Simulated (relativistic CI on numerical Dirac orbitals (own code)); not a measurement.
**Level scheme of Th51+**

Calculated at this level of theory: Dirac-Coulomb-Breit CI, orbitals from a KLI potential per configuration, a model potential for QED, unscaled Slater integrals (own radial code, finite nucleus).

Configuration list (outside the closed core [Ar] 3d10): 4s2.4p6.4d3, 4s2.4p6.4d2.4f, 4s2.4p5.4d4, 4s2.4p5.4d3.4f, 4s.4p6.4d4, 4s.4p6.4d3.4f, 4s2.4p6.4d2.5s, 4s2.4p6.4d.4f.5s, 4s2.4p6.4d2.5p, 4s2.4p5.4d3.5s, 4p6.4d4.4f, 4s2.4p6.4d2.5f, 4s.4p6.4d2.4f.5s, 4s2.4p6.4d.5s.5p, 4s2.4p6.4d2.6s, 4s2.4p6.4d2.6p, 4s2.4p6.4d2.6f, 4s2.4p6.4d2.7p, 4s2.4p6.4d.4f2, 4s2.4p6.4f3, 4s2.4p5.4d.4f3, 4s.4p6.4d.4f3, 4s2.4p6.4f2.5s, 4p6.4d5, 4p5.4d6, 4p5.4d5.4f, 4s2.4p6.4d.5s2, 4s2.4p6.4f.5s2, 4s2.4p5.4d.4f.5s2, 4s.4p6.4d.4f.5s2. Double excitations out of closed p, d and f shells are left out; levels of such configurations are missing from the list, as are those of other unlisted configurations, and high levels can miss mixing partners. These lack a partner that the ground configuration has and come out too high: 4s2.4p6.4d2.5p, 4s2.4p5.4d3.5s, 4s2.4p6.4d2.5f, 4s2.4p6.4d2.6s, 4s2.4p6.4d2.6p.

The lowest level is 4s2.4p6.4d3 4F_3/2, with 41 % of that term; Hund's rules for 4s2.4p6.4d3 give 4F with J = 3/2, in agreement.

```csv
No.,Configuration,Term,J,E (eV),%,Next component (%),Landé g,jj configuration (%)
1,4s2.4p6.4d3,4F,3/2,0.000,41,41 2D,0.740,4d3/2^3 (98)
2,4s2.4p6.4d3,4F,5/2,47.522,80,18 2D,1.058,4d3/2^2 4d5/2 (99)
3,4s2.4p6.4d3,4P,3/2,50.556,38,33 4F,1.164,4d3/2^2 4d5/2 (99)
4,4s2.4p6.4d3,2H,9/2,53.182,48,41 2G,1.029,4d3/2^2 4d5/2 (99)
5,4s2.4p6.4d3,2G,7/2,53.303,50,28 4F,1.034,4d3/2^2 4d5/2 (98)
6,4s2.4p6.4d3,4P,1/2,53.599,56,43 2P,1.798,4d3/2^2 4d5/2 (99)
7,4s2.4p6.4d3,2D,5/2,66.257,48,27 4P,1.219,4d3/2^2 4d5/2 (97)
8,4s2.4p6.4d3,4F,7/2,99.924,69,27 2G,1.132,4d3/2 4d5/2^2 (99)
9,4s2.4p6.4d3,4F,9/2,102.729,49,40 2H,1.132,4d3/2 4d5/2^2 (98)
10,4s2.4p6.4d3,4P,3/2,105.106,40,37 2D,1.105,4d3/2 4d5/2^2 (99)
11,4s2.4p6.4d3,2P,1/2,106.832,56,43 4P,1.525,4d3/2 4d5/2^2 (99)
12,4s2.4p6.4d3,4P,5/2,106.955,45,32 2D,1.320,4d3/2 4d5/2^2 (97)
13,4s2.4p6.4d3,2H,11/2,107.849,99,1 4s2.4p5.4d3.4f 2H,1.084,4d3/2 4d5/2^2 (99)
14,4s2.4p6.4d3,2F,5/2,112.318,43,43 2D,1.081,4d3/2 4d5/2^2 (98)
15,4s2.4p6.4d3,2F,7/2,112.412,75,22 2G,1.081,4d3/2 4d5/2^2 (98)
16,4s2.4p6.4d3,2D,3/2,123.706,82,13 2P,0.860,4d3/2 4d5/2^2 (98)
17,4s2.4p6.4d3,2G,9/2,155.131,48,40 4F,1.171,4d5/2^3 (99)
18,4s2.4p6.4d3,2P,3/2,162.241,44,38 2D,1.160,4d5/2^3 (98)
19,4s2.4p6.4d3,2D,5/2,167.974,58,21 2F,1.173,4d5/2^3 (98)
20,4s2.4p5.4d4,4P°,3/2,224.057,20,19 4D°,1.420,4p3/2^3 4d3/2^4 (96)
21,4s2.4p5.4d4,4D°,5/2,267.135,27,25 6D°,1.480,4p3/2^3 4d3/2^3 4d5/2 (96)
22,4s2.4p5.4d4,4P°,1/2,272.217,27,23 2P°,1.747,4p3/2^3 4d3/2^3 4d5/2 (98)
23,4s2.4p5.4d4,4D°,7/2,272.867,23,22 2F°,1.253,4p3/2^3 4d3/2^3 4d5/2 (95)
24,4s2.4p5.4d4,2D°,3/2,273.284,26,22 4F°,1.290,4p3/2^3 4d3/2^3 4d5/2 (97)
25,4s2.4p5.4d4,4F°,9/2,273.332,28,21 4G°,1.200,4p3/2^3 4d3/2^3 4d5/2 (96)
26,4s2.4p5.4d4,4G°,11/2,276.608,31,28 2H°,1.148,4p3/2^3 4d3/2^3 4d5/2 (98)
27,4s2.4p5.4d4,2G°,7/2,277.484,22,20 2F°,1.087,4p3/2^3 4d3/2^3 4d5/2 (95)
28,4s2.4p5.4d4,4F°,5/2,280.369,23,22 2F°,1.040,4p3/2^3 4d3/2^3 4d5/2 (95)
29,4s2.4p5.4d4,4D°,3/2,282.533,22,18 4P°,1.408,4p3/2^3 4d3/2^3 4d5/2 (93)
30,4s2.4p5.4d4,4D°,5/2,284.586,23,17 4F°,1.222,4p3/2^3 4d3/2^3 4d5/2 (93)
31,4s2.4p5.4d4,2G°,9/2,286.719,31,21 4F°,1.123,4p3/2^3 4d3/2^3 4d5/2 (97)
32,4s2.4p5.4d4,4F°,7/2,288.258,25,23 2F°,1.139,4p3/2^3 4d3/2^3 4d5/2 (95)
33,4s2.4p5.4d4,2F°,5/2,289.552,26,24 4G°,0.864,4p3/2^3 4d3/2^3 4d5/2 (71)
34,4s2.4p5.4d4,2D°,3/2,295.067,27,22 4F°,0.812,4p3/2^3 4d3/2^3 4d5/2 (64)
35,4s2.4p5.4d4,4D°,1/2,295.324,27,23 2P°,0.759,4p3/2^3 4d3/2^3 4d5/2 (71)
36,4s2.4p6.4d2.4f,4H°,7/2,309.691,44,39 2G°,0.820,4d3/2^2 4f5/2 (96)
37,4s2.4p6.4d2.4f,4I°,9/2,310.714,56,32 2H°,0.819,4d3/2^2 4f5/2 (96)
38,4s2.4p5.4d4,6D°,7/2,316.386,30,14 2F°,1.328,4p3/2^3 4d3/2^2 4d5/2^2 (89)
39,4s2.4p5.4d4,6D°,9/2,317.587,30,15 4H°,1.256,4p3/2^3 4d3/2^2 4d5/2^2 (95)
40,4s2.4p5.4d4,6D°,3/2,319.036,22,15 2P°,1.506,4p3/2^3 4d3/2^2 4d5/2^2 (86)
41,4s2.4p5.4d4,4P°,1/2,320.668,32,29 4D°,1.518,4p3/2^3 4d3/2^2 4d5/2^2 (97)
42,4s2.4p5.4d4,4G°,11/2,321.502,30,22 6F°,1.188,4p3/2^3 4d3/2^2 4d5/2^2 (95)
43,4s2.4p5.4d4,4D°,7/2,321.716,27,13 4F°,1.181,4p3/2^3 4d3/2^2 4d5/2^2 (73)
44,4s2.4p5.4d4,4D°,5/2,321.730,16,14 4F°,1.251,4p3/2^3 4d3/2^2 4d5/2^2 (67)
45,4s2.4p5.4d4,4F°,5/2,323.305,20,19 4D°,1.321,4p3/2^3 4d3/2^2 4d5/2^2 (94)
```

Energies count from the lowest computed level; ° marks odd parity. Filled j subshells are mostly left out of the jj labels.

The mean weight of the leading LS term, summed over parents, in these 45 levels is 40 %, and that of the leading jj configuration (from the same eigenvectors) 93 %, so jj coupling describes them better and the LS labels are nominal.

At this charge energies of transitions that change n are usually good to better than 1 %, and those within a shell (Δn = 0) to a few per cent.

LS names give the leading component of a level, which can be under half, so a name can repeat, a term be missing and a line seem to break the LS rules.

Cost: the run behind this took 9.3 s (wall time) on one thread of Intel Xeon 6975P-C (Granite Rapids). The host was shared with other jobs, which can slow a run.
